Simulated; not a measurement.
Calculated with an electronic-structure code (gas phase, PBE0-D4/def2-TZVP geometries, no zero-point term in ΔE). CCSD(T)/CBS adds triple-zeta CCSD(T) − MP2 to the extrapolated MP2 energy (def2 sets, frozen cores). This one scheme is used for every species. DFT in def2-TZVPP. B3LYP here is the variant with VWN-RPA as its local correlation; programs differ in this. HSE06 is defined as in plane-wave codes. For Ga, Ge outer-core shells are correlated without core-valence functions, which leaves a few kJ/mol of doubt a bond. Scalar relativity is left out up to krypton.

Consider the formal exchange of groups at a Ge–N bond: `S=C=[N][GeH3]` + `[CH3][GaH2]` → `[GaH2][GeH3]` + `CN=C=S`.

`S=C=[N][GeH3]`:

Cartesian coordinates in Å:
```
S 1.396 2.681 -1.518
C 0.815 1.495 -0.662
N 0.395 0.617 0.017
Ge -0.492 -0.921 0.458
H -0.033 -2.004 -0.524
H -0.092 -1.243 1.898
H -1.989 -0.625 0.331
```

`[CH3][GaH2]`:

Cartesian coordinates in Å:
```
C 0.597 0.053 -0.678
Ga -0.709 -0.032 0.789
H 0.877 -0.967 -0.961
H 0.196 0.546 -1.564
H 1.512 0.560 -0.366
H -0.224 -0.300 2.263
H -2.249 0.141 0.517
```

`[GaH2][GeH3]`:

Z-matrix (Å, degrees):
```
Ge
Ga 1 2.444
H 1 1.540 2 112.6
H 1 1.543 2 109.4 3 -118.6
H 1 1.540 2 113.0 3 122.3
H 2 1.572 1 120.3 3 33.0
H 2 1.572 1 120.7 3 -148.2
```

`CN=C=S`:

Cartesian coordinates in Å:
```
C -0.404 0.583 -0.683
N 0.068 -0.043 0.489
C 0.613 -0.872 1.126
S 1.322 -1.934 2.053
H -0.012 0.084 -1.573
H -0.092 1.630 -0.700
H -1.495 0.552 -0.712
```

```
             level  ΔE (kcal/mol)  difference from CCSD(T)/CBS
            B97M-V           15.2                         -0.3
          B3LYP-D4           12.5                         -3.0
      CAM-B3LYP-D4           13.8                         -1.7
           ωB97M-V           14.6                         -0.9
           r2SCANh           13.1                         -2.4
           r2SCAN0           13.3                         -2.2
             HSE06           11.0                         -4.5
RPA@PBE/def2-TZVPP           16.0                          0.5
SCS-MP2/def2-TZVPP           17.5                          2.0
SCS-MP2/def2-QZVPP           17.5                          2.0
       CCSD(T)/CBS           15.5                            0
```

Largest T1 diagnostic among the species: 0.016.

From BLYP to BHLYP (50 % exact exchange), in def2-TZVPP and without D4, ΔE moves by +3.0 kcal/mol. At CCSD(T), def2-SVP lies −3.1 kcal/mol from the extrapolated value and def2-TZVPP +0.5 kcal/mol.

CCSD(T)/CBS has its own doubt, a few kJ/mol and more with outer-core shells, so smaller differences from it don't rank the levels.

Wall-clock times of runs on species here (7 atoms): CCSD(T)/def2-SVP single point (4 runs), 1.3 to 5.5 s each; CAM-B3LYP-D4/def2-TZVPP single point (4 runs), 1.1 to 6 s each; B97M-V/def2-TZVPP single point (4 runs), 2 to 7.5 s each; wB97M-V/def2-TZVPP single point (4 runs), 2.9 to 13 s each; PBE0-D4/def2-TZVP relaxation (4 runs), 5.5 to 68 s each; PBE0-D4/def2-TZVP vibrational analysis (4 runs), 24 s to 2.2 min each. They ran on 2 to 4 threads of AMD EPYC 7R13 (where recorded). Some hosts were shared with other jobs. The program was a development build.
